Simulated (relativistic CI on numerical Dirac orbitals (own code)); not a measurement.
## Slater and spin-orbit integrals, Hs¹⁰⁺

These numbers are calculated, not measured: Dirac-Coulomb-Breit CI, KLI orbitals optimised for each configuration, QED by a radiative potential, unscaled Slater integrals (own radial code, finite nucleus).

Slater integrals F^k, G^k are unscaled and averaged over j, outside the closed core [Xe] 4f14 5d10; ζ comes from projecting the Hamiltonian with its Breit term on Σ l·s of the shell.

- 5f¹²6s²6p⁶: F^2(5f,5f) = 132520, F^4(5f,5f) = 88580, F^6(5f,5f) = 65898, ζ(5f) = 10526 cm⁻¹; <r>(5f) = 0.7655, <r^2>(5f) = 0.6774 (bohr units).
- 5f¹⁴6s²6p⁴: F^2(6p,6p) = 90753, ζ(6p) = 197580 cm⁻¹; <r>(6p) = 1.181, <r^2>(6p) = 1.557 (bohr units).
- 5f¹³6s²6p⁵: ζ(5f) = 10170, F^2(5f,6p) = 82760, G^2(5f,6p) = 43129, G^4(5f,6p) = 34207, ζ(6p) = 201160 cm⁻¹; <r>(5f) = 0.7722, <r^2>(5f) = 0.69, <r>(6p) = 1.174, <r^2>(6p) = 1.538 (bohr units).

Averages of the first 10 configurations, taken without configuration mixing, which lowers the lowest level and can move excited configurations by several eV; other configurations of the list can lie among them:

```
Configuration  Parity  States  Average energy above the lowest level (eV)
   5f¹²6s²6p⁶    even      91                                        26.8
   5f¹⁴6s²6p⁴    even      15                                        25.2
   5f¹³6s²6p⁵    even      84                                        24.9
 5f¹²6s²6p⁵6d     odd    5460                                        88.0
    5f¹⁴6s6p⁵     odd      12                                        87.3
 5f¹³6s²6p⁴6d     odd    2100                                        85.4
      5f¹⁴6p⁶    even       1                                       153.5
    5f¹³6s6p⁶     odd      28                                        89.3
 5f¹³6s²6p⁴7s     odd     420                                       101.3
 5f¹¹6s²6p⁶6d     odd    3640                                        92.7
```

Run time: the calculation behind this took 2.2 s on one thread (processor not recorded).
